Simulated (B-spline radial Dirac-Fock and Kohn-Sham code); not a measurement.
Auger decay of the N6 hole in Th⁴⁺

System: the Th⁴⁺ ion, [Xe] 4f14 5d10 6s2 6p6, inside a Watson sphere of charge -4 and radius 2.4 Å (a model of the Madelung potential; inside it an electron's potential energy is raised by 24.0 eV).

The computed values come from a radial atomic solver: one-electron (LDA, Dirac) transition rates at Dirac-Fock energies. Kinetic energies are configuration averages from the vacuum level; the two-hole energies are estimated from single-hole states.

```
transition  kinetic energy (eV)  width (meV)  share (%)
   N6-O3O4                21.06         19.5       17.6
   N6-O3O5                29.36         14.7       13.3
   N6-O2P1                30.00         6.19        5.6
   N6-O2P2                52.15         3.41        3.1
   N6-O2P3                61.69         6.67        6.0
   N6-O3P1                76.47         3.11        2.8
   N6-O3P2                98.21         2.39        2.2
   N6-O3P3                108.2         1.74        1.6
   N6-O4O4                117.2         12.1       11.0
   N6-O4O5                124.0         18.7       16.9
   N6-O5O5                131.3         2.97        2.7
   N6-O4P1                171.9         1.39        1.3
   N6-O5P1                178.9        0.713        0.6
   N6-O4P2                193.9         5.56        5.0
   N6-O5P2                200.6         4.29        3.9
   N6-O4P3                203.5         4.14        3.7
   N6-O5P3                210.5         2.14        1.9
```

The listed channels hold 99 % of the non-radiative rate. Summed by principal shells, of 0.111 eV in all: NOO 61.4 %, NOP 37.7 %, NPP 0.9 %.
